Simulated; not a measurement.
The numbers below are computed, except where a source is named.
All-electron atom: Mc in [Rn] 5f14 6d10 7s2 7p3 (a chosen configuration; the ground configuration is not known).

Code: a radial shooting solver on a logarithmic mesh with Libxc functionals. Model: Dirac Kohn-Sham, PBEsol, spin-unpolarised, spherical densities, finite nucleus; open shells are shared between the two j in proportion to 2j + 1; Fermi nuclear charge, rms radius 6.1 fm (estimated from 0.836 A^(1/3) + 0.57 fm).

Energy parts (eV):
total: -1386917.29
kinetic: 2044273.90
electron-nucleus: -3900427.83
Hartree: 489140.76
exchange-correlation: -19904.12

Orbitals (lengths in bohr, moments of r in powers of bohr; r(90%) holds 90 % of the orbital's charge):
orbital,occ.,eigenvalue (eV),r(90%),small-component weight
1s1/2,2,-205829.8,0.0179,2.20e-01
2s1/2,2,-42386.31,0.0621,5.48e-02
2p1/2,2,-41447.56,0.0519,5.58e-02
2p3/2,4,-28806.01,0.0706,4.11e-02
3s1/2,2,-11431.81,0.152,1.93e-02
3p1/2,2,-10941.79,0.144,1.95e-02
3p3/2,4,-7871.098,0.178,1.51e-02
3d3/2,4,-7073.483,0.157,1.50e-02
3d5/2,6,-6567.727,0.166,1.41e-02
4s1/2,2,-3312.282,0.314,7.58e-03
4p1/2,2,-3065.266,0.310,7.54e-03
4p3/2,4,-2182.549,0.373,5.85e-03
4d3/2,4,-1792.259,0.368,5.61e-03
4d5/2,6,-1654.144,0.384,5.28e-03
4f5/2,6,-1142.915,0.365,4.92e-03
4f7/2,8,-1101.914,0.372,4.78e-03
5s1/2,2,-885.4464,0.605,2.92e-03
5p1/2,2,-772.3205,0.617,2.82e-03
5p3/2,4,-514.2648,0.739,2.13e-03
5d3/2,4,-347.9971,0.790,1.88e-03
5d5/2,6,-312.2042,0.825,1.75e-03
6s1/2,2,-174.2614,1.21,9.10e-04
6p1/2,2,-131.6499,1.29,8.16e-04
5f5/2,6,-114.3164,0.973,1.32e-03
5f7/2,8,-106.3756,0.996,1.27e-03
6p3/2,4,-74.1281,1.61,5.41e-04
6d3/2,4,-24.2653,2.09,3.45e-04
6d5/2,6,-19.3234,2.26,3.00e-04
7s1/2,2,-18.1199,2.98,1.63e-04
7p1/2,1,-8.5684,3.71,1.08e-04
7p3/2,2,-3.3242,5.48,4.75e-05

The highest occupied level is 7p3/2 at -3.324 eV. Summed over all electrons, <r^2> = 96.52 bohr^2, which gives a Langevin (diamagnetic) susceptibility term of -76.4 x 10^-6 cm^3/mol. The density falls to 0.001 e/bohr^3 at r = 4.91 bohr.

Timing: the calculation behind this took 0.21 s (wall time) on one thread (processor not recorded).
